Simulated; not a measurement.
Reactions of `CCB(F)F`.

Calculated with an electronic-structure code (gas phase, PBE0-D4/def2-TZVP geometries, no zero-point term in ΔE). CCSD(T)/CBS adds triple-zeta CCSD(T) − MP2 to the extrapolated MP2 energy (def2 sets, frozen cores). This one scheme is used for every species. DFT in def2-TZVPP. Elements past krypton have def2 core potentials. For Br, Ga, I, Se, Sn outer-core shells are correlated without core-valence functions, which leaves a few kJ/mol of doubt a bond. Scalar relativity is left out up to krypton. Each species was taken in one conformer, which may not be the lowest.

```json
{"reaction": "`CCB(F)F` + `[CH3][GaH][Cl]` → `C[CH2][GaH][Cl]` + `CB(F)F`", "B97M-V (kJ/mol)": "5"}
{"reaction": "`CCB(F)F` + HI → `FB(F)I` + `CC`", "B97M-V (kJ/mol)": "-37"}
{"reaction": "`CCB(F)F` + H₂Se → `FB(F)[SeH]` + `CC`", "B97M-V (kJ/mol)": "-46"}
{"reaction": "`CCB(F)F` + HBr → `FB(F)Br` + `CC`", "B97M-V (kJ/mol)": "-58"}
{"reaction": "`CCB(F)F` + `C=N` → `C=NB(F)F` + `CC`", "B97M-V (kJ/mol)": "-60"}
{"reaction": "`CCB(F)F` + `CCO` → `CCOB(F)F` + `CC`", "B97M-V (kJ/mol)": "-131"}
{"reaction": "`CCB(F)F` + `[CH3][Sn]([OH])([Cl])[Cl]` → `CC[O][Sn]([CH3])([Cl])[Cl]` + `FBF`", "B97M-V (kJ/mol)": "91"}
```

**Question.** Give the CCSD(T)/CBS values in the same order. (Estimate.)

**Answer.** Computed: 3, -39, -45, -55, -53, -126, 84 kJ/mol.

Largest T1 diagnostic: 0.013, for `C=NB(F)F`.

Wall-clock times of runs on species here: PBE0-D4/def2-TZVP vibrational analysis (18 runs), 3.5 s to 4.2 min each. They ran on 2 to 4 threads of various AMD EPYC and Arm Neoverse processors (where recorded), plus one NVIDIA H100 GPU for one of the runs. Some shared hosts and GPUs; development build.
